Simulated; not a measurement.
All-electron atom: Md LVIII in [Kr] 4d8.

All-electron calculation, non-relativistic Kohn-Sham, LDA (Slater exchange, Perdew-Wang correlation), spin-unpolarised, spherical densities, point nucleus; relativity is left out, which matters for an element this heavy. Program: a radial shooting solver on a logarithmic mesh with Libxc functionals.

Energy parts (Ry):
part                        energy
total                  -59159.9374
kinetic                 59151.1059
electron-nucleus      -129447.8633
Hartree                 11870.1467
exchange-correlation     -733.3267

Orbitals (lengths in bohr, moments of r in powers of bohr; <r^-3> diverges for s and p1/2; r(max) is where P^2 peaks):
orbital,occ.,eigenvalue (Ry),<r>,<r^-3>,<r^4>,r(max)
1s,2,-9181.634,0.01497,-,2.252e-07,0.009943
2s,2,-1806.881,0.06240,-,0.00003460,0.05365
2p,6,-1760.779,0.05255,37660,0.00002132,0.04146
3s,2,-627.4420,0.1523,-,0.001017,0.1433
3p,6,-605.2244,0.1439,8954,0.0008685,0.1339
3d,10,-564.0845,0.1242,1638,0.0005373,0.1039
4s,2,-297.4009,0.2977,-,0.01360,0.2947
4p,6,-286.9814,0.2927,2975,0.01310,0.2891
4d,8,-268.2271,0.2795,528.3,0.01156,0.2719

The highest occupied level is 4d at -3649.4 eV. For comparison, the ionisation energy in NIST's Atomic Spectra Database is 3675 eV (theoretical). In exact Kohn-Sham theory the highest level is minus the ionisation energy, but local and semilocal functionals leave it too shallow, through self-interaction and a potential that decays too fast; potentials with the right tail come closer. The electron density at the nucleus is 7.453e+05 e/bohr^3. Virial ratio -V/T = 2.00015. The density falls to 0.001 e/bohr^3 at r = 0.81 bohr. Summed over all electrons, <r^2> = 1.898 bohr^2, which gives a Langevin (diamagnetic) susceptibility term of -1.5 x 10^-6 cm^3/mol.

Beside tabulated values, note that spin-unpolarised runs miss the spin-polarisation part of the exchange energy of open shells.

Time and hardware: the run behind this took 0.07 s (wall time) on one thread (processor not recorded).
